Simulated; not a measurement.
A set of 12 reactions (silylene extrusion), with CCSD(T)/CBS values in kJ/mol:

| reaction | ΔE |
| --- | --- |
| `CN[SiH](N)S` → `CNN` + `[SiH]S` | 452.0 |
| `B[SiH](F)[SeH]` → `B[SeH]` + `F[SiH]` | 167.8 |
| `NCC[SiH2]N` → `CCN` + `N[SiH]` | 148.7 |
| `C[SiH](Cl)[SnH3]` → `[CH3][SnH3]` + `[SiH]Cl` | 242.3 |
| `O=CN[SiH2]O` → `NC=O` + `O[SiH]` | 261.4 |
| `N=C[SiH2][SiH2]N` → `N=C[SiH2]N` + `[SiH2]` | 236.7 |
| `O[SiH2][AlH][SiH3]` → `[OH][AlH][SiH3]` + `[SiH2]` | 169.9 |
| `O[SiH](F)[AlH2]` → `[AlH3]` + `O[Si]F` | 123.0 |
| `[SiH3]C[SiH2]Br` → `C[SiH2]Br` + `[SiH2]` | 238.9 |
| `FCC[SiH3]` → `CCF` + `[SiH2]` | 224.9 |
| `C=C[SiH](O)[SiH2]O` → `C=C[SiH2]O` + `O[SiH]` | 168.0 |
| `[SiH3]/C=C\[SiH2]Cl` → `[SiH3]/C=C/Cl` + `[SiH2]` | 374.8 |

Gas-phase electronic energies from the program, PBE0-D4/def2-TZVP geometries. CBS: MP2 limit from def2 TZ/QZ plus the TZ coupled-cluster correction, frozen cores. This one scheme is used for every species. Double bonds are as drawn, so ΔE can hold a change between cis and trans. DFT in def2-TZVPP. B3LYP here is the variant with VWN-RPA as its local correlation; programs differ in this. Elements past krypton have def2 core potentials. For Br, Se, Sn outer-core shells are correlated without core-valence functions, which leaves a few kJ/mol of doubt a bond. Scalar relativity is left out up to krypton. One conformer a species, not always the lowest. Close contacts that the SMILES don't draw, and that count in the energies: Se···B 2.25 Å in `B[SiH](F)[SeH]`.

(1) Give the mean, mean absolute and largest difference (level minus CCSD(T)/CBS, kJ/mol) for: PBE-D4, r2SCAN-D4, B3LYP-D4, B2PLYP, PBE, PBE0, B3LYP, HF/def2-TZVPP, CCSD/def2-TZVPP, CCSD(T)/def2-TZVPP, MP2/def2-QZVPP, SCS-MP2/def2-QZVPP, HF/CBS(def2), CCSD/CBS(def2). (An estimate is asked.)

The largest T1 diagnostic in the set is 0.016, for `[SiH]S` (customary mark 0.02).

CCSD(T)/CBS is a level of theory with its own doubt, and the functionals carry their triple-zeta basis error, so these figures describe this set and don't rank the functionals.

## Answers

(1) The calculation gave: 
| level | mean | mean absolute | largest |
| --- | --- | --- | --- |
| PBE-D4 | 0.7 | 12.0 | -31.4 |
| r2SCAN-D4 | 16.9 | 16.9 | 33.7 |
| B3LYP-D4 | -7.6 | 7.6 | -16.9 |
| B2PLYP | -10.3 | 10.3 | -13.9 |
| PBE | -9.0 | 14.2 | -43.8 |
| PBE0 | 3.2 | 9.6 | 20.8 |
| B3LYP | -23.2 | 23.2 | -36.6 |
| HF/def2-TZVPP | -20.8 | 20.8 | -57.9 |
| CCSD/def2-TZVPP | -10.7 | 10.7 | -16.0 |
| CCSD(T)/def2-TZVPP | -7.3 | 7.3 | -11.0 |
| MP2/def2-QZVPP | 14.4 | 14.4 | 26.2 |
| SCS-MP2/def2-QZVPP | 2.1 | 3.8 | 11.1 |
| HF/CBS(def2) | -20.5 | 20.5 | -59.0 |
| CCSD/CBS(def2) | -3.4 | 3.5 | -9.2 |

Wall times of runs on species here (3 to 15 atoms): PBE-D4/def2-TZVPP single point (31 runs), 0.3 to 5.5 s each on 2 to 4 threads, plus one NVIDIA H100 GPU for one of the runs; r2SCAN-D4/def2-TZVPP single point (31 runs), 0.55 to 10 s each on 2 to 4 threads, plus one NVIDIA H100 GPU for one of the runs; PBE0-D4/def2-TZVP relaxation (31 runs), 1.1 s to 2.1 min each on 2 to 4 threads, plus one NVIDIA H100 GPU for one of the runs; PBE0-D4/def2-TZVP vibrational analysis (22 runs), 0.9 s to 4 min each on 2 to 4 threads. They ran on various AMD EPYC and Arm Neoverse processors (where recorded). Some hosts and some GPUs were shared, so the times are rough. The program was a development build.
